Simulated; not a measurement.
Reaction (redistribution): `B[O][AlH][BH2]` + `[CH3][AlH][CH2][GeH3]` → `[BH2][AlH][AlH][CH3]` + `BO[CH2][GeH3]`

Computed with an electronic-structure code on PBE0-D4/def2-TZVP structures; ΔE is electronic, products minus reactants. CBS: MP2 limit from def2 TZ/QZ plus the TZ coupled-cluster correction, frozen cores. Functionals use def2-TZVPP. B3LYP here is the variant with VWN-RPA as its local correlation; programs differ in this. For Ge outer-core shells are correlated without core-valence functions, which leaves a few kJ/mol of doubt a bond. Scalar relativity is left out up to krypton. Each species was taken in one conformer, which may not be the lowest.

(1) Is it downhill or uphill in electronic energy at CCSD(T)/CBS, and by how much? (Best estimate.)

(2) What do these levels give: PBE-D4, B3LYP-D4, ωB97M-V, SCS-MP2/def2-TZVPP, SCS-MP2/def2-QZVPP, MP2/CBS(def2)? (An estimate is asked.)

Largest T1 diagnostic among the species: 0.014.

Results:

(1) The program gave: Uphill: ΔE = +251.6 kJ/mol.

(2) The calculation gave: PBE-D4 215.0, B3LYP-D4 244.2, ωB97M-V 256.7, SCS-MP2/def2-TZVPP 261.3, SCS-MP2/def2-QZVPP 265.4, MP2/CBS(def2) 273.8 kJ/mol.

From PBE to PBE0 (25 % exact exchange), in def2-TZVPP and without D4, ΔE moves by +13.8 kJ/mol.

Wall times of runs on species here (9 to 13 atoms): PBE-D4/def2-TZVPP single point (4 runs), 2.1 to 3.8 s each; CCSD(T)/def2-TZVPP single point (4 runs), 41 s to 8.4 min each. They ran on 2 to 4 threads of Arm Neoverse V1 or Arm Neoverse V2. The hosts were shared with other jobs. The program was a development build.
